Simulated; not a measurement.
Two members of one family (Series CuX(CNMe)), computed with an electronic-structure code in the gas phase. Binding counts from free atoms in the multiplicity of their measured ground term, without zero-point energy. Names give formal oxidation states. A dash marks a value that wasn't run or was left out as unsound. The structures are stationary points that may keep the symmetry of their start. Remarks come from the PBE and PBE0 runs and from stability tests at other levels; not every state was tested. HOMO above LUMO (over both spins in singlets and doublets, within one spin in higher multiplets; at PBE or PBE0), or a gap under 0.15 eV within one spin, warns that the state may not be the lowest or that an electron is smeared out.

First: Cu(CNMe)Cl (singlet, charge 0, r2SCAN-D4/def2-SVP geometry).

| atom | x (Å) | y (Å) | z (Å) |
| --- | --- | --- | --- |
| Cu1 | -2.533 | -0.057 | -0.802 |
| C2 | -0.831 | -0.018 | -0.264 |
| N3 | 0.289 | 0.007 | 0.091 |
| C4 | 1.631 | 0.036 | 0.517 |
| H5 | 1.729 | 0.675 | 1.408 |
| H6 | 2.270 | 0.439 | -0.283 |
| H7 | 1.969 | -0.980 | 0.767 |
| Cl8 | -4.525 | -0.101 | -1.433 |

| level | HOMO (eV) | LUMO (eV) | gap (eV) | vertical IE (eV) | vertical triplet (eV) | binding per atom (eV) |
| --- | --- | --- | --- | --- | --- | --- |
| PBE-D4/def2-SVP | -5.29 | -1.85 | 3.44 | – | – | 4.19 |
| r2SCAN-D4/def2-TZVP | -5.99 | -1.98 | 4.01 | 9.08 | 4.40 | 3.98 |
| PBE0-D4/def2-SVP | -6.52 | -1.01 | 5.51 | – | – | 4.02 |
| PBE0-D4/def2-TZVP | -6.97 | -1.25 | 5.72 | 9.14 | 4.29 | 3.95 |
| PBE0-D4/def2-TZVPD | -7.07 | -1.38 | 5.70 | – | – | 3.96 |

Metal–donor distances: 1 × C 1.79 Å, 1 × Cl 2.09 Å. Remarks: gap within one spin near zero at PBE or PBE0 (+1 doublet).

Second: Cu(CNMe)(SH) (singlet, charge 0, r2SCAN-D4/def2-SVP geometry).

Cartesian coordinates in Å:
```
Cu -0.346 -0.410 2.055
C 0.052 -0.010 0.347
N 0.308 0.249 -0.770
C 0.618 0.562 -2.106
H 1.609 1.038 -2.160
H -0.132 1.255 -2.518
H 0.631 -0.354 -2.716
S -0.785 -0.868 4.100
H -1.956 -1.463 3.768
```

Task: What does the change do? Estimate second minus first.

Result: 
```
              level  Δ HOMO (eV)  Δ LUMO (eV)  Δ gap (eV)  Δ vertical IE (eV)  Δ vertical triplet (eV)  Δ binding per atom (eV)
    PBE-D4/def2-SVP         1.02         0.05       -0.97                   –                        –                    -0.16
r2SCAN-D4/def2-TZVP         1.13         0.06       -1.07               -1.33                    -0.66                    -0.13
   PBE0-D4/def2-SVP         1.24         0.05       -1.19                   –                        –                    -0.15
  PBE0-D4/def2-TZVP         1.34         0.06       -1.28               -1.40                    -0.41                    -0.13
 PBE0-D4/def2-TZVPD         1.32         0.04       -1.29                   –                        –                    -0.13
```

Metal–donor distances: 1 × C 1.80 Å, 1 × S 2.14 Å.

Wall time of the runs with 8 to 9 atoms in the input: PBE-D4/def2-SVP single point (2 runs), 1.1 s each; PBE0-D4/def2-SVP single point (2 runs), 1.4 to 1.6 s each; r2SCAN-D4/def2-SVP relaxation (2 runs), 15 s each; PBE0-D4/def2-TZVP single point (6 runs), 3.1 to 57 s each; r2SCAN-D4/def2-TZVP single point (6 runs), 4.5 s to 2 min each; PBE0-D4/def2-TZVPD single point (4 runs), 4 s to 1.7 min each. They ran on 4 threads of Arm Neoverse V1. Launch command: `dft run in.yaml --threads 4 --pin off --events-out ev --progress --plain --max-ram 3916MiB`. Each time covers all that its run computed. The hosts were shared, and the program was a development build.
